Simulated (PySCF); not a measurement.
A species of formula C5H15NSi2 has this rotational fingerprint, computed with PBE0/pcSseg-1 in PySCF (dipole) on a GFN2-xTB geometry, gas phase:

| Property | Result |
| --- | --- |
| Rotational constants | A = 1359, B = 1223, C = 863.7 MHz |
| Dipole components | \|μa\| = 0.82 D, \|μb\| = 0.49 D, \|μc\| = 0.03 D |
| Inertial defect | -200.11 u·Å² |
| κ | 0.45 |

**Question.** Which structure is it? (One computed conformer of each.)
A. `[CH2:1]=[CH:2][N:3]([CH3:4])[CH2:5][CH:6]([SiH3:7])[SiH3:8]` with C1–C2–N3–C4 6°, C2–N3–C5–C6 -93°, N3–C5–C6–Si7 -177°
B. `[CH3:1][N:2]([SiH2:3][SiH3:4])[CH:5]1[CH2:6][CH2:7][CH2:8]1` with C1–N2–Si3–Si4 -19°, C1–N2–C5–C6 -74°, N2–C5–C6–C7 -139°, C5–C6–C7–C8 15°, C6–C7–C8–C5 -15°, N2–C5–C8–C7 137°
C. `[CH3:1][CH2:2][CH2:3][Si@H:4]1[CH2:5][CH2:6][SiH2:7][NH:8]1` with C1–C2–C3–Si4 -178°, C2–C3–Si4–C5 68°, C3–Si4–C5–C6 146°, Si4–C5–C6–Si7 -37°, C5–C6–Si7–N8 27°, C6–Si7–N8–Si4 -7°
D. `[CH3:1][N:2]([CH3:3])[Si@H:4]1[CH2:5][CH2:6][CH2:7][SiH2:8]1` with C1–N2–Si4–C5 48°, N2–Si4–C5–C6 145°, Si4–C5–C6–C7 -54°, C5–C6–C7–Si8 52°, C6–C7–Si8–Si4 -25°
E. `[CH2:1]=[CH:2][N:3]([SiH3:4])[C@@H:5]([CH3:6])[CH2:7][SiH3:8]` with C1–C2–N3–Si4 5°, C2–N3–C5–C6 -67°, N3–C5–C7–Si8 52°
F. `[CH2:1]=[CH:2][CH2:3][N:4]([SiH3:5])[SiH:6]([CH3:7])[CH3:8]` with C1–C2–C3–N4 -125°, C2–C3–N4–Si5 -86°, C3–N4–Si6–C7 35°

**Answer.** F. It is C=CCN([SiH3])[SiH](C)C, an asymmetric top, point group C1. The candidates at the same level (rigid rotor, commonest isotopes):

| SMILES | A (MHz) | B (MHz) | C (MHz) | μa (D) | μb (D) | μc (D) | Δ (u·Å²) | point group | rotor |
| --- | --- | --- | --- | --- | --- | --- | --- | --- | --- |
| C=CN([SiH3])[C@@H](C)C[SiH3] | 1504 | 1021 | 910.2 | 0.63 | 1.30 | 0.49 | -275.78 | C1 | asymmetric top |
| CN(C)[Si@H]1CCC[SiH2]1 | 2307 | 987.3 | 770.0 | 0.78 | 0.60 | 0.41 | -74.63 | C1 | asymmetric top |
| CN([SiH2][SiH3])C1CCC1 | 3213 | 707.3 | 632.7 | 0.93 | 0.76 | 0.00 | -73.10 | C1 | near-prolate asymmetric top |
| C=CCN([SiH3])[SiH](C)C | 1359 | 1223 | 863.7 | 0.82 | 0.49 | 0.03 | -200.11 | C1 | asymmetric top |
| C=CN(C)CC([SiH3])[SiH3] | 2246 | 803.2 | 680.2 | 0.74 | 1.05 | 0.64 | -111.16 | C1 | asymmetric top |
| CCC[Si@H]1CC[SiH2]N1 | 3491 | 643.4 | 590.5 | 0.58 | 0.10 | 0.23 | -74.37 | C1 | near-prolate asymmetric top |

`C=CN(C)CC([SiH3])[SiH3]` has A 65 % too high; `CCC[Si@H]1CC[SiH2]N1` has A 157 % too high; `CN([SiH2][SiH3])C1CCC1` has A 136 % too high; `C=CN([SiH3])[C@@H](C)C[SiH3]` has B 17 % too low; `CN(C)[Si@H]1CCC[SiH2]1` has A 70 % too high. No structure here is proved a minimum.

Time and hardware: 6 timed runs behind this (PBE0/pcSseg-1 NMR shielding; inputs of 23 atoms) took 44 s to 3.6 min of wall time each (median 83 s), on one thread of various AMD EPYC, Arm Neoverse and Intel Xeon processors (where recorded). Some hosts were shared, so the times are rough.
